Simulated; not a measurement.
Calculated with an electronic-structure code (gas phase, PBE0-D4/def2-TZVP geometries, no zero-point term in ΔE). CCSD(T)/CBS is the MP2 limit (def2-TZVPP, def2-QZVPP) plus CCSD(T) − MP2 in def2-TZVPP, frozen cores. This one scheme is used for every species. DFT in def2-TZVPP. B3LYP here is the variant with VWN-RPA as its local correlation; programs differ in this. Each species was taken in one conformer, which may not be the lowest.

Consider the ligand exchange at the Si–F bond: `CC(N)[SiH2]F` + NH₃ → `CC(N)[SiH2]N` + H–F.

`CC(N)[SiH2]F`:

```xyz
13

C    -1.177    0.942   -0.256
C    -0.179    0.078    0.498
N    -0.736   -1.266    0.695
Si    1.489    0.022   -0.367
F     2.433   -0.994    0.447
H    -1.344    0.562   -1.269
H    -0.830    1.975   -0.342
H    -2.139    0.941    0.261
H    -0.034    0.514    1.495
H    -0.085   -1.860    1.196
H    -0.914   -1.710   -0.199
H     1.321   -0.534   -1.737
H     2.196    1.330   -0.422
```

NH₃:

```xyz
4

N    -0.117   -0.109   -0.232
H    -0.292   -0.684    0.582
H     0.888   -0.021   -0.323
H    -0.479    0.814   -0.027
```

`CC(N)[SiH2]N`:

Z-matrix (Å, degrees):
```
C
C 1 1.518
H 1 1.093 2 111.4
H 1 1.093 2 110.8 3 120.7
H 1 1.096 2 111.0 3 -119.6
N 2 1.464 1 109.9 3 -178.2
Si 2 1.887 1 111.4 3 -61.3
H 2 1.103 1 108.2 3 58.2
H 6 1.014 2 110.8 1 -55.1
H 6 1.013 2 110.1 1 -173.7
N 7 1.726 2 109.8 1 -162.0
H 7 1.491 2 110.8 1 80.5
H 7 1.493 2 107.4 1 -38.6
H 11 1.006 7 119.1 2 -136.3
H 11 1.008 7 119.4 2 82.7
```

H–F:

```xyz
2

F    -0.056    0.352   -0.291
H     0.056   -0.352    0.291
```

```csv
level,ΔE (kJ/mol),difference from CCSD(T)/CBS
PBE-D4,83.6,0.9
r2SCAN-D4,90.5,7.8
PBE0-D4,81.2,-1.5
B3LYP-D4,88.0,5.3
B2PLYP,90.6,7.9
r2SCAN,91.8,9.1
PBE0,85.1,2.4
B3LYP,95.0,12.3
HF/def2-TZVPP,98.2,15.5
CCSD/def2-TZVPP,84.9,2.2
HF/def2-QZVPP,99.5,16.8
MP2/def2-QZVPP,80.3,-2.4
SCS-MP2/def2-QZVPP,85.5,2.8
HF/CBS(def2),99.7,17.0
MP2/CBS(def2),79.7,-3.0
CCSD/CBS(def2),84.4,1.7
CCSD(T)/CBS,82.7,0
```

Largest T1 diagnostic among the species: 0.011.

In def2-TZVPP, CCSD(T) changes the Hartree–Fock value by −15.0 kJ/mol (the triples alone add −1.7 kJ/mol) and MP2 changes it by −18.1 kJ/mol. The D4 term adds −7.0 kJ/mol with B3LYP and −3.9 kJ/mol with PBE0; it sums over pairs of atoms, weighted by their polarisabilities, and B3LYP, whose exchange is more repulsive, gets the larger term.

CCSD(T)/CBS has its own doubt, a few kJ/mol and more with outer-core shells, so smaller differences from it don't rank the levels.

Wall times of runs on species here (2 to 15 atoms): PBE0-D4/def2-TZVPP single point (4 runs), 0.15 to 3.2 s each; B3LYP-D4/def2-TZVPP single point (4 runs), 0.25 to 5.5 s each; r2SCAN-D4/def2-TZVPP single point (4 runs), 0.5 to 5.5 s each; PBE0-D4/def2-TZVP vibrational analysis (3 runs), 1.2 s to 2.2 min each; PBE0-D4/def2-TZVP relaxation (4 runs), 0.76 to 36 s each; CCSD(T)/def2-TZVPP single point (4 runs), 0.25 s to 12 min each. They ran on 2 to 4 threads of various AMD EPYC, Arm Neoverse and Intel Xeon processors (where recorded). Some hosts were shared, so the times are rough. The program was a development build.
